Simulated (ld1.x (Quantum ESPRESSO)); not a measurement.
# Building the TM potential for californium (LDA (PZ), fully relativistic).

californium (Cf), norm-conserving Troullier–Martins (Kleinman–Bylander form), made with ld1.x (Quantum ESPRESSO) 7.5 (LDA (PZ), fully relativistic). Core [Xe] 4f14 5d10 5f9, reference 6s2 6p6 6d1 7s2 7p0. Waves: 6s (bound): rc 1.90 bohr; 6p (bound): rc 1.85 bohr; 6f channel at -0.1 Ry: rc 2.20 bohr; 6d (bound): rc 2.45 bohr. Local part: the d channel. Core correction: Bessel-smoothed model core inside 1.50 bohr.

Open shells are filled in proportion to 2j + 1 (rel_dist='average').

Occupied shells without a wave of their own: 7s. They enter only through the test configuration that unscreens the potential, and ld1.x also counts them in the model core charge.

Poles of the logarithmic derivatives, all-electron (AE) and pseudo (PS). s: poles at -4.3, 3.5 (AE) and -4.3, 1.8 (PS) Ry. p1/2: poles at -2.6, 4.9 (AE) and -2.6, 4.6 (PS) Ry. p3/2: poles at -1.3 (AE) and -1.3, 4.7 (PS) Ry. d3/2: poles at 1.2 (AE) and 1.3 (PS) Ry. d5/2: poles at 1.4 (AE) and 1.3 (PS) Ry. f5/2: poles at -0.6, 5.0 (AE) and -0.6, 4.1 (PS) Ry. f7/2: poles at -0.4 (AE) and -0.5, 4.1 (PS) Ry. Test radius 2.64 bohr.

* Cutoffs needed: 50 Ry and 80 Ry (the cutoffs (Ry, on a coarse ladder) from which the occupation-weighted sum of valence levels, in a spherical-Bessel basis at the reference potential, stays within 10 and 1 mRy of its value at 400 Ry)
* Ghost test: ghost state, extra bound levels that the all-electron valence spectrum of the same l lacks: f5/2 at -10.1 eV; a true bound ghost makes a file unfit for plane-wave use (spherical-Bessel basis up to 400 Ry, 20 bohr box)
* Largest excitation error: -5092 meV (all-electron minus pseudo) for 6s2 6p6 6d0 7s0 7p0, out of 7 test configurations

Note: ghost state, extra bound levels that the all-electron valence spectrum of the same l lacks: f5/2 at -10.1 eV. A true bound ghost makes a file unfit for plane-wave use. The potential misses its own reference levels by up to 0.9 eV. ld1.x takes every shell without a wave as core, so the model core holds the 7s electrons as well and exchange and correlation see them twice. This cancels in the reference configuration, but the file is broken for other ones, and its errors say nothing about a proper core correction.

The run behind this took 4 s of wall time on one thread (processor not recorded).
